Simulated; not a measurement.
K3+, configuration [Ne] 3s2 3p4.

All-electron calculation, scalar-relativistic Kohn-Sham, r2SCAN, spin-polarised, spherical densities, finite nucleus; open shells are filled with parallel spins first; meta-GGA in the generalised Kohn-Sham scheme; Fermi nuclear charge, rms radius 3.4349 fm. Program: a radial shooting solver on a logarithmic mesh with Libxc functionals.

Energy parts (hartree):
part                       energy
total                  -599.25541
kinetic                 602.96287
electron-nucleus      -1402.59499
Hartree                 232.76572
exchange-correlation    -32.38901

Orbitals (lengths in bohr, moments of r in powers of bohr):
1s up: occ. 1; eigenvalue (hartree) -131.6802; <r^2> 0.008842
1s down: occ. 1; eigenvalue (hartree) -131.6502; <r^2> 0.008839
2s up: occ. 1; eigenvalue (hartree) -14.77701; <r^2> 0.1765
2s down: occ. 1; eigenvalue (hartree) -14.76263; <r^2> 0.1763
2p up: occ. 3; eigenvalue (hartree) -12.01320; <r^2> 0.1512
2p down: occ. 3; eigenvalue (hartree) -11.98178; <r^2> 0.1512
3s up: occ. 1; eigenvalue (hartree) -2.76945; <r^2> 1.647
3s down: occ. 1; eigenvalue (hartree) -2.62533; <r^2> 1.683
3p up: occ. 3; eigenvalue (hartree) -2.08742; <r^2> 1.920
3p down: occ. 1; eigenvalue (hartree) -1.94966; <r^2> 1.981
3d up: occ. 0; eigenvalue (hartree) -1.09307; <r^2> 2.725
3d down: occ. 0; eigenvalue (hartree) -0.97576; <r^2> 3.002
4s up: occ. 0; eigenvalue (hartree) -0.77221; <r^2> 10.35

The highest occupied level is 3p down at -53.053 eV. For comparison, the ionisation energy in NIST's Atomic Spectra Database is 60.92 eV (semi-empirical). In exact Kohn-Sham theory the highest level is minus the ionisation energy, but local and semilocal functionals leave it too shallow, through self-interaction and a potential that decays too fast; potentials with the right tail come closer. The spin density at the nucleus is 0.3311 e/bohr^3 (1s -0.6976, 2s 0.5469, 3s 0.4818). The density falls to 0.001 e/bohr^3 at r = 2.88 bohr.

Timing: the calculation behind this needed 0.14 s (wall time) on one thread (processor not recorded).
